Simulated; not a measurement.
`N=C[SeH]` + `O[SiH]1CN1` → `O[Si]1([SeH])CN1` + `C=N`  (formal exchange of groups at the Se–C bond)

Computed with an electronic-structure code on PBE0-D4/def2-TZVP structures; ΔE is electronic, products minus reactants. CCSD(T)/CBS adds triple-zeta CCSD(T) − MP2 to the extrapolated MP2 energy (def2 sets, frozen cores). This one scheme is used for every species. Functionals use def2-TZVPP. B3LYP here is the variant with VWN-RPA as its local correlation; programs differ in this. For Se outer-core shells are correlated without core-valence functions, which leaves a few kJ/mol of doubt a bond. Scalar relativity is left out up to krypton. Each species was taken in one conformer, which may not be the lowest.

`N=C[SeH]`:

```xyz
6

N     1.393   -0.167    0.248
C     0.169    0.077    0.107
Se   -0.882   -1.016   -1.043
H     1.832    0.492    0.888
H    -0.392    0.882    0.591
H    -2.120   -0.269   -0.790
```

`O[SiH]1CN1`:

```xyz
9

O    -0.465   -1.198    1.671
Si   -0.659   -0.261    0.349
C     0.503    0.967   -0.331
N     0.418   -0.409   -0.947
H     0.428   -1.492    1.862
H    -2.114   -0.108    0.172
H     1.479    1.204    0.089
H     0.099    1.791   -0.920
H     0.310   -0.494   -1.945
```

`O[Si]1([SeH])CN1`:

Z-matrix (Å, degrees):
```
Si
Se 1 2.260
C 1 1.813 2 129.4
O 1 1.636 2 107.5 3 -151.9
N 1 1.682 2 117.0 3 60.8
H 2 1.467 1 91.0 3 -50.0
H 3 1.091 1 116.8 2 -158.5
H 3 1.088 1 126.1 2 -4.1
H 4 0.959 1 117.2 2 -38.4
H 5 1.006 1 137.6 2 127.9
```

`C=N`:

Z-matrix (Å, degrees):
```
C
N 1 1.261
H 1 1.096 2 124.9
H 1 1.092 2 118.8 3 -180.0
H 2 1.021 1 111.0 3 -0.0
```

```json
{"level": "r2SCAN-D4", "ΔE (kcal/mol)": "-18.5", "difference from CCSD(T)/CBS": "2.2"}
{"level": "B3LYP-D4", "ΔE (kcal/mol)": "-18.8", "difference from CCSD(T)/CBS": "1.9"}
{"level": "B2PLYP", "ΔE (kcal/mol)": "-18.6", "difference from CCSD(T)/CBS": "2.1"}
{"level": "PBE", "ΔE (kcal/mol)": "-17.0", "difference from CCSD(T)/CBS": "3.7"}
{"level": "r2SCAN", "ΔE (kcal/mol)": "-18.2", "difference from CCSD(T)/CBS": "2.5"}
{"level": "PBE0", "ΔE (kcal/mol)": "-18.8", "difference from CCSD(T)/CBS": "1.9"}
{"level": "B3LYP", "ΔE (kcal/mol)": "-17.5", "difference from CCSD(T)/CBS": "3.2"}
{"level": "HF/def2-TZVPP", "ΔE (kcal/mol)": "-20.8", "difference from CCSD(T)/CBS": "-0.1"}
{"level": "MP2/def2-TZVPP", "ΔE (kcal/mol)": "-20.0", "difference from CCSD(T)/CBS": "0.7"}
{"level": "SCS-MP2/def2-TZVPP", "ΔE (kcal/mol)": "-19.6", "difference from CCSD(T)/CBS": "1.1"}
{"level": "CCSD/def2-TZVPP", "ΔE (kcal/mol)": "-20.2", "difference from CCSD(T)/CBS": "0.5"}
{"level": "CCSD(T)/def2-TZVPP", "ΔE (kcal/mol)": "-19.9", "difference from CCSD(T)/CBS": "0.8"}
{"level": "HF/def2-QZVPP", "ΔE (kcal/mol)": "-20.6", "difference from CCSD(T)/CBS": "0.1"}
{"level": "HF/CBS(def2)", "ΔE (kcal/mol)": "-20.5", "difference from CCSD(T)/CBS": "0.2"}
{"level": "MP2/CBS(def2)", "ΔE (kcal/mol)": "-20.8", "difference from CCSD(T)/CBS": "-0.1"}
{"level": "CCSD/CBS(def2)", "ΔE (kcal/mol)": "-21.0", "difference from CCSD(T)/CBS": "-0.3"}
{"level": "CCSD(T)/CBS", "ΔE (kcal/mol)": "-20.7", "difference from CCSD(T)/CBS": "0"}
```

Largest T1 diagnostic among the species: 0.012.

In def2-TZVPP, CCSD(T) changes the Hartree–Fock value by +0.9 kcal/mol (the triples alone add +0.3 kcal/mol) and MP2 changes it by +0.7 kcal/mol. From PBE to PBE0 (25 % exact exchange), in def2-TZVPP and without D4, ΔE moves by −1.9 kcal/mol.

CCSD(T)/CBS has its own doubt, a few kJ/mol and more with outer-core shells, so smaller differences from it don't rank the levels.

Wall-clock times of runs on species here (5 to 10 atoms): PBE0-D4/def2-TZVPP single point (4 runs), 0.8 to 4.2 s each on 2 to 4 threads; B3LYP-D4/def2-TZVPP single point (4 runs), 0.95 to 6.5 s each on 2 to 4 threads; MP2/def2-QZVPP single point (3 runs), 9 to 29 s each on 2 to 4 threads; PBE0-D4/def2-TZVP relaxation (4 runs), 8.5 to 78 s each on 2 to 4 threads; CCSD(T)/def2-TZVPP single point (4 runs), 2.5 s to 4.5 min each on 2 to 4 threads; PBE0-D4/def2-TZVP vibrational analysis (3 runs), 11 to 97 s each on 2 threads. They ran on Arm Neoverse V1 or Arm Neoverse V2 (where recorded). Some hosts were shared with other jobs. The program was a development build.
